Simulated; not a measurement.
Consider the formal exchange of groups at a Y–O bond: `[CH3][Y]([CH3])[OH]` + `CCS` → `[CH3][Y]([CH3])[CH3]` + `OCS`.

Computed with an electronic-structure code on PBE0-D4/def2-TZVP structures; ΔE is electronic, products minus reactants. CCSD(T)/CBS is the MP2 limit (def2-TZVPP, def2-QZVPP) plus CCSD(T) − MP2 in def2-TZVPP, frozen cores. DFT in def2-TZVPP. HSE06 is defined as in plane-wave codes. def2 core potentials past Kr. For Y outer-core shells are correlated without core-valence functions, which leaves a few kJ/mol of doubt a bond. One conformer a species, not always the lowest.

```json
{"level": "revPBE-D4", "ΔE (kcal/mol)": "57.1", "difference from CCSD(T)/CBS": "-4.1"}
{"level": "r2SCAN-D4", "ΔE (kcal/mol)": "59.0", "difference from CCSD(T)/CBS": "-2.2"}
{"level": "B97M-V", "ΔE (kcal/mol)": "59.3", "difference from CCSD(T)/CBS": "-1.9"}
{"level": "PBE0-D4", "ΔE (kcal/mol)": "58.3", "difference from CCSD(T)/CBS": "-2.9"}
{"level": "r2SCANh-D4", "ΔE (kcal/mol)": "59.2", "difference from CCSD(T)/CBS": "-2.0"}
{"level": "HSE06-D4", "ΔE (kcal/mol)": "58.1", "difference from CCSD(T)/CBS": "-3.1"}
{"level": "BHLYP-D4", "ΔE (kcal/mol)": "60.8", "difference from CCSD(T)/CBS": "-0.4"}
{"level": "CAM-B3LYP-D4", "ΔE (kcal/mol)": "61.1", "difference from CCSD(T)/CBS": "-0.1"}
{"level": "RPA@PBE/def2-TZVPP", "ΔE (kcal/mol)": "58.9", "difference from CCSD(T)/CBS": "-2.3"}
{"level": "HF/def2-SVP", "ΔE (kcal/mol)": "64.2", "difference from CCSD(T)/CBS": "3.0"}
{"level": "MP2/def2-SVP", "ΔE (kcal/mol)": "68.8", "difference from CCSD(T)/CBS": "7.6"}
{"level": "CCSD(T)/def2-SVP", "ΔE (kcal/mol)": "66.7", "difference from CCSD(T)/CBS": "5.5"}
{"level": "MP2/def2-TZVPP", "ΔE (kcal/mol)": "63.0", "difference from CCSD(T)/CBS": "1.8"}
{"level": "MP2/def2-QZVPP", "ΔE (kcal/mol)": "63.4", "difference from CCSD(T)/CBS": "2.2"}
{"level": "HF/CBS(def2)", "ΔE (kcal/mol)": "61.6", "difference from CCSD(T)/CBS": "0.4"}
{"level": "CCSD/CBS(def2)", "ΔE (kcal/mol)": "61.3", "difference from CCSD(T)/CBS": "0.1"}
{"level": "CCSD(T)/CBS", "ΔE (kcal/mol)": "61.2", "difference from CCSD(T)/CBS": "0"}
```

Problem. What do rigid-rotor, harmonic-oscillator terms from PBE0-D4/def2-TZVP frequencies (298.15 K, 1 bar) make of the CCSD(T)/CBS value? (Estimate.)

Solution. Computed: ΔZPE = -1.8 kcal/mol, ΔH = +59.7 kcal/mol, ΔS = -9 J/(mol·K), ΔG = +60.4 kcal/mol. Modes under 50 cm⁻¹ make the entropy rough.

Largest T1 diagnostic among the species: 0.013.

Leaving LDA and LC-ωPBE aside and taking each functional with its dispersion term where it has one, the values spread over 4.0 kcal/mol, from revPBE-D4 to CAM-B3LYP-D4. From BLYP to BHLYP (50 % exact exchange), in def2-TZVPP and without D4, ΔE moves by +2.6 kcal/mol.

Wall-clock times of runs on species here (7 to 13 atoms): revPBE-D4/def2-TZVPP single point (4 runs), 0.95 to 2.1 s each; CAM-B3LYP-D4/def2-TZVPP single point (4 runs), 1.4 to 3 s each; CCSD(T)/def2-SVP single point (4 runs), 0.7 to 7 s each; B3LYP-D4/def2-TZVPP single point (4 runs), 1.6 to 4.2 s each; MP2/def2-QZVPP single point (4 runs), 7.5 to 23 s each; PBE0-D4/def2-TZVP vibrational analysis (4 runs), 35 s to 1.8 min each. They ran on 2 to 4 threads of various Arm Neoverse and Intel Xeon processors. The hosts were shared, so the times are rough. The program was a development build.
